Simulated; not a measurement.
Born–Oppenheimer molecular dynamics of ClH5OSSn (9 atoms, charge 0, multiplicity 1). It starts at the highest image of a converged band, a first-order saddle point between two minima.

Computed with an electronic-structure code, RKS B3LYP/def2-SVP.

```
ensemble                      : NVE (velocity Verlet)
time step                     : 0.5 fs
steps asked                   : 200
starting velocities drawn for : 300 K
seed                          : 3016
```

Frames 0.5 fs apart, positions in Å, forces in eV/Å.

Velocities at 30.0 fs (Å/ps):

```
Sn 1.28 -2.49 -0.51
O -3.22 5.32 13.69
H 6.98 1.10 -1.44
H -2.54 12.08 -1.88
H -9.28 -4.81 -2.14
Cl -3.55 2.06 -3.09
S 2.23 3.62 -1.98
H -9.49 5.08 2.75
H -31.84 7.84 16.64
```

```xyz
9
Properties=species:S:1:pos:R:3:forces:R:3 time_fs=30.0 energy_less_start_eV=-0.143 T=460
Sn 0.075 -0.239 -0.103 0.90 0.28 0.73
O -0.049 -0.172 2.277 -0.87 -1.48 1.11
H -0.955 -0.077 2.707 1.43 -0.15 -0.63
H 1.525 0.313 -0.924 -0.24 -0.21 0.22
H -0.953 1.198 0.083 0.27 -0.52 0.07
Cl -1.346 -1.567 -1.392 -0.48 -0.47 -0.46
S 1.290 -2.444 1.152 -0.24 0.73 -0.40
H 0.173 -3.189 1.044 -0.16 -0.14 -0.12
H 0.330 -1.167 2.447 -0.60 1.97 -0.52
9
Properties=species:S:1:pos:R:3:forces:R:3 time_fs=30.5 energy_less_start_eV=-0.175 T=494
Sn 0.076 -0.240 -0.103 0.90 0.27 0.70
O -0.051 -0.170 2.284 -0.61 -1.48 0.95
H -0.949 -0.077 2.705 1.07 -0.08 -0.46
H 1.524 0.319 -0.925 -0.25 -0.21 0.22
H -0.958 1.195 0.082 0.28 -0.53 0.08
Cl -1.348 -1.566 -1.393 -0.47 -0.47 -0.46
S 1.291 -2.442 1.151 -0.36 0.68 -0.43
H 0.168 -3.186 1.045 -0.06 -0.08 -0.11
H 0.313 -1.161 2.455 -0.51 1.90 -0.50
9
Properties=species:S:1:pos:R:3:forces:R:3 time_fs=31.0 energy_less_start_eV=-0.213 T=535
Sn 0.077 -0.241 -0.103 0.90 0.24 0.68
O -0.052 -0.167 2.291 -0.24 -1.37 0.72
H -0.942 -0.076 2.703 0.56 0.00 -0.23
H 1.521 0.324 -0.925 -0.24 -0.21 0.21
H -0.961 1.190 0.082 0.29 -0.53 0.09
Cl -1.349 -1.565 -1.395 -0.46 -0.46 -0.46
S 1.292 -2.441 1.150 -0.48 0.63 -0.46
H 0.163 -3.184 1.046 0.05 -0.02 -0.10
H 0.295 -1.150 2.461 -0.38 1.73 -0.45
9
Properties=species:S:1:pos:R:3:forces:R:3 time_fs=31.5 energy_less_start_eV=-0.247 T=573
Sn 0.077 -0.242 -0.104 0.91 0.19 0.64
O -0.054 -0.165 2.298 0.19 -1.12 0.41
H -0.932 -0.076 2.700 -0.06 0.11 0.05
H 1.519 0.329 -0.924 -0.23 -0.21 0.20
H -0.964 1.185 0.081 0.28 -0.52 0.11
Cl -1.351 -1.564 -1.396 -0.45 -0.46 -0.45
S 1.293 -2.439 1.149 -0.59 0.57 -0.50
H 0.158 -3.182 1.046 0.15 0.04 -0.10
H 0.276 -1.135 2.467 -0.21 1.40 -0.37
9
Properties=species:S:1:pos:R:3:forces:R:3 time_fs=32.0 energy_less_start_eV=-0.269 T=596
Sn 0.078 -0.244 -0.104 0.92 0.13 0.61
O -0.056 -0.163 2.306 0.63 -0.71 0.06
H -0.923 -0.076 2.697 -0.74 0.22 0.35
H 1.515 0.333 -0.924 -0.21 -0.20 0.19
H -0.966 1.178 0.081 0.27 -0.50 0.13
Cl -1.353 -1.563 -1.398 -0.44 -0.45 -0.45
S 1.294 -2.437 1.148 -0.69 0.53 -0.54
H 0.154 -3.180 1.047 0.24 0.09 -0.09
H 0.257 -1.117 2.471 0.02 0.89 -0.26
9
Properties=species:S:1:pos:R:3:forces:R:3 time_fs=32.5 energy_less_start_eV=-0.270 T=597
Sn 0.079 -0.245 -0.104 0.92 0.05 0.58
O -0.058 -0.161 2.313 0.97 -0.10 -0.30
H -0.916 -0.075 2.695 -1.37 0.33 0.62
H 1.512 0.337 -0.922 -0.18 -0.19 0.17
H -0.968 1.170 0.081 0.25 -0.46 0.15
Cl -1.355 -1.562 -1.400 -0.43 -0.45 -0.45
S 1.295 -2.435 1.146 -0.78 0.50 -0.58
H 0.150 -3.177 1.047 0.32 0.14 -0.08
H 0.238 -1.096 2.475 0.30 0.17 -0.11
9
Properties=species:S:1:pos:R:3:forces:R:3 time_fs=33.0 energy_less_start_eV=-0.252 T=578
Sn 0.080 -0.246 -0.104 0.93 -0.04 0.55
O -0.059 -0.160 2.320 1.10 0.71 -0.61
H -0.912 -0.073 2.694 -1.83 0.43 0.81
H 1.507 0.340 -0.921 -0.15 -0.18 0.15
H -0.969 1.161 0.081 0.22 -0.42 0.17
Cl -1.357 -1.561 -1.401 -0.42 -0.44 -0.45
S 1.296 -2.433 1.145 -0.84 0.48 -0.62
H 0.146 -3.175 1.047 0.38 0.18 -0.07
H 0.219 -1.075 2.479 0.61 -0.72 0.07
9
Properties=species:S:1:pos:R:3:forces:R:3 time_fs=33.5 energy_less_start_eV=-0.223 T=546
Sn 0.080 -0.247 -0.104 0.93 -0.13 0.54
O -0.060 -0.158 2.327 0.96 1.64 -0.82
H -0.913 -0.070 2.695 -2.02 0.49 0.87
H 1.503 0.343 -0.919 -0.11 -0.17 0.12
H -0.970 1.151 0.082 0.19 -0.36 0.19
Cl -1.359 -1.560 -1.403 -0.41 -0.43 -0.44
S 1.297 -2.430 1.144 -0.89 0.48 -0.64
H 0.144 -3.171 1.047 0.42 0.20 -0.07
H 0.202 -1.056 2.483 0.93 -1.71 0.25
9
Properties=species:S:1:pos:R:3:forces:R:3 time_fs=34.0 energy_less_start_eV=-0.197 T=519
Sn 0.081 -0.248 -0.105 0.92 -0.23 0.53
O -0.062 -0.155 2.334 0.56 2.50 -0.88
H -0.918 -0.066 2.699 -1.88 0.50 0.79
H 1.498 0.345 -0.916 -0.06 -0.15 0.09
H -0.970 1.140 0.083 0.14 -0.30 0.21
Cl -1.361 -1.559 -1.405 -0.39 -0.42 -0.44
S 1.298 -2.428 1.143 -0.92 0.49 -0.65
H 0.143 -3.168 1.047 0.44 0.21 -0.06
H 0.188 -1.041 2.487 1.19 -2.59 0.41
9
Properties=species:S:1:pos:R:3:forces:R:3 time_fs=34.5 energy_less_start_eV=-0.190 T=512
Sn 0.082 -0.250 -0.105 0.92 -0.34 0.54
O -0.063 -0.153 2.341 0.00 3.07 -0.78
H -0.928 -0.061 2.704 -1.45 0.47 0.60
H 1.493 0.348 -0.914 -0.01 -0.13 0.06
H -0.969 1.128 0.085 0.09 -0.23 0.22
Cl -1.363 -1.559 -1.407 -0.38 -0.42 -0.43
S 1.298 -2.426 1.141 -0.93 0.51 -0.66
H 0.142 -3.163 1.047 0.43 0.20 -0.06
H 0.176 -1.032 2.493 1.33 -3.13 0.51
9
Properties=species:S:1:pos:R:3:forces:R:3 time_fs=35.0 energy_less_start_eV=-0.212 T=536
Sn 0.083 -0.251 -0.105 0.90 -0.44 0.56
O -0.064 -0.150 2.348 -0.58 3.15 -0.54
H -0.941 -0.055 2.710 -0.84 0.40 0.34
H 1.488 0.349 -0.911 0.04 -0.12 0.03
H -0.969 1.116 0.087 0.04 -0.15 0.24
Cl -1.365 -1.558 -1.409 -0.36 -0.41 -0.42
S 1.299 -2.424 1.140 -0.92 0.54 -0.65
H 0.143 -3.159 1.046 0.41 0.18 -0.07
H 0.167 -1.031 2.499 1.30 -3.15 0.51
9
Properties=species:S:1:pos:R:3:forces:R:3 time_fs=35.5 energy_less_start_eV=-0.254 T=581
Sn 0.084 -0.252 -0.105 0.89 -0.53 0.59
O -0.065 -0.146 2.354 -1.07 2.71 -0.20
H -0.957 -0.048 2.718 -0.16 0.30 0.06
H 1.483 0.351 -0.908 0.09 -0.10 0.00
H -0.968 1.103 0.090 -0.02 -0.06 0.25
Cl -1.367 -1.557 -1.411 -0.34 -0.41 -0.42
S 1.299 -2.422 1.139 -0.88 0.58 -0.64
H 0.145 -3.154 1.046 0.36 0.14 -0.07
H 0.161 -1.037 2.507 1.13 -2.63 0.43
```

Of the whole run (100 fs, mean temperature of the second half 856 K): The conserved energy stayed within 0.38 meV per atom of its start (net change -0.18 meV per atom), so the integration is sound. The kinetic energy rose, since the run started high on the potential surface and went downhill. It ends in pieces (ClH3SSn + H2O), so much of that is their flight and rotation, not heat. A run of 0.1 ps of so small a system gives no equilibrium averages. The orbitals stay closed-shell, which can raise the energy where a bond breaks towards radicals; this wasn't checked here.

The run took 9.8 min on 2 threads of Arm Neoverse V1, with other jobs on the host, peak memory 0.24 GiB.
